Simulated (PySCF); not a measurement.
# A series of related compounds

GIAO PBE0/pcSseg-1 with x2c-TZVPall-2c (s decontracted) on the heavy atoms, X2C, PBE0-D3(BJ)/def2-SVP geometries, gas phase, PySCF. M is the heaviest atom of each compound, L the lightest kind of atom bonded to it; the spin change is spin–orbit less spin-free X2C; one conformer each, equivalent atoms averaged; a dash stands where the basis or a missing run makes a value unusable.

Known, with spin–orbit coupling:
| compound | M | σ(M), ppm | δ(M), ppm (reference) | L | σ(L), ppm | spin change at L, ppm | size of Vzz(M), au |
| --- | --- | --- | --- | --- | --- | --- | --- |
| In(NHMe2)Cl3 | In | 3940 | 39 (InCl4-) | N | 215.7 | 0.0 | 1.40 |

Task: Fill in the table for: In(OMe2)Cl3.

Result: 
| compound | M | σ(M), ppm | δ(M), ppm (reference) | L | σ(L), ppm | spin change at L, ppm | size of Vzz(M), au |
| --- | --- | --- | --- | --- | --- | --- | --- |
| In(OMe2)Cl3 | In | 3997 | -18 (InCl4-) | O | 319.9 | +2.3 | 2.39 |

Time and hardware: 4 timed runs behind this (inputs of 13 to 14 atoms) took 60 s to 2.8 min of wall time each, on one thread of AMD EPYC 9R45. The hosts were shared, so the times are rough.
